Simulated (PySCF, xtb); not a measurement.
B(H)2(Me)(HOMe) (C2H9BO), SMILES BC.CO (of its parts, which are bonded in the computed structure), neutral, multiplicity 1.

Harmonic wavenumbers (cm⁻¹) from GFN2-xTB run with xtb at its own minimum, in rising order: 68, 160, 196, 261, 331, 444, 674, 706, 821, 886, 937, 1040, 1048, 1052, 1083, 1137, 1234, 1268, 1400, 1409, 1457, 1472, 1530, 1544, 2493, 2513, 2958, 2987, 2989, 2998, 3042, 3052, 3482.

**Question.** What does PBE-D3(BJ)/def2-SVP (PySCF) give at its own minimum? (An estimate is asked for; the answer gives what the named calculation found.)

**Answer.** 72, 162, 212, 244, 332, 456, 592, 638, 771, 881, 915, 998, 1017, 1087, 1104, 1137, 1141, 1265, 1304, 1393, 1395, 1401, 1418, 1432, 2401, 2456, 2935, 2982, 3008, 3031, 3081, 3119, 3671. Paired by order, the mean absolute difference is 45 cm⁻¹ and the zero-point energies are 69.6 and 68.7 kcal/mol.
